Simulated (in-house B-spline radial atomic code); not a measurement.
**RPA and G0W0 on BLYP: Lr IV (Lr3+)**

Configuration [Rn] 5f14, mean-field start BLYP. Computed with an all-electron radial atomic-structure program (B-spline basis): all electrons, scalar-relativistic (spin-free one-electron X2C), finite nucleus, each spin shell either full or empty, empty states to l = 9 with an (l + 1/2)⁻⁴ tail; G0W0 by contour deformation at full frequency.

Without the two-electron picture change, the correlation of inner shells comes somewhat too large for so heavy an element.

Command:
```bash
python run_gw.py task.json out
```
Settings (radii: box in bohr, nucleus in fm):
```
Z                        103
electrons                100
configuration            [Rn] 5f14
hamiltonian              x2c
method                   b88,lyp
lmax                     9
rms_radius               5.94651
spin_polarised           False
box_radius               14.14
intervals                67
```

Run time, properties included: 4.2 s on 1 thread of Intel(R) Xeon(R) 6975P-C, with other jobs on the host.

Energies (hartree):

```
                                     term         value
                         mean-field total  -37555.96909
Hartree-Fock functional on these orbitals  -37542.04420
                      direct second order       -11.454
                    second-order exchange         2.739
                         SOSEX correction        2.5473
```

(1) What is the RPA correlation energy, and what remains with SOSEX?

Quasi-particle levels (eV):

| level | occupied | mean field | Σx - vxc | Σc | QP weight | G0W0 |
| --- | --- | --- | --- | --- | --- | --- |
| 5f | yes | -37.08 | -10.60 | ? | ? | ? |
| 6p | yes | -55.67 | -8.10 | -0.31 | 0.867 | -64.08 |
| 7s | no | -25.730 | 5.40 | -1.59 | 0.975 | -21.920 |

G0W0 = mean field + (Σx - vxc) + Σc, with Σc (partial-wave tail included) taken at the quasi-particle energy. Only the outer levels were computed. Levels of low weight are left out.

(2) Where does G0W0 put 5f?

## Answers

(1) RPA gives -9.8534 hartree (-2.68 eV per electron); RPA + SOSEX gives -7.3061, and the second-order doubles -8.7154 hartree (no singles). RPA lacks exchange-type terms and so overcorrelates at short range.

(2) At -45.98 eV, with Σc = 1.71 eV and a quasi-particle weight of 0.903. The tabulated removal energy is 43.6 ± 0.4 eV (NIST, semi-empirical); the calculation leaves out spin-orbit coupling, Breit and QED terms, and what these don't explain is the method's own error.
